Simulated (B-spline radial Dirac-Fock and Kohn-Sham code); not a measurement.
## Cm¹⁹⁺: scattering cross sections and density moments

System: the Cm¹⁹⁺ ion in the configuration 1s2 2s2 2p6 3s2 3p6 3d10 4s2 4p6 4d10 4f14 5s2 5p6 5d9.

Calculated with a B-spline atomic structure program, using Dirac-Fock orbitals of the configuration average with a finite nucleus.

| Item | Value |
| --- | --- |
| Sum of ⟨r⟩ | 25.21 bohr |
| Sum of ⟨r²⟩ | 13.76 bohr² |
| Sum of ⟨1/r⟩ | 836.00 per bohr |
| Langevin diamagnetic susceptibility | -10.9 × 10⁻⁶ cm³/mol |
| Lamb shielding (α²/3)Σ⟨1/r⟩ | 14840 ppm |

Coherent scattering is the Thomson cross section weighted by f₀², without anomalous dispersion; incoherent scattering is Klein-Nishina weighted by S. The Lamb formula is the non-relativistic shielding expression. Electron correlation is left out. A dash stands where the photon energy is too low for the impulse approximation behind that column.

```csv
hν (keV),coherent (b),incoherent (b),incoherent per electron (b)
1,3911,–,–
5,3259,3.405,0.0442
8.0478,2588,6.597,0.0857
10,2219,8.556,0.111
17.4793,1319,14.84,0.193
100,109.8,29.76,0.387
200,33.21,27.96,0.363
1000,1.656,16.01,0.208
```

Incoherent scattering overtakes coherent scattering between 200 and 1000 keV.
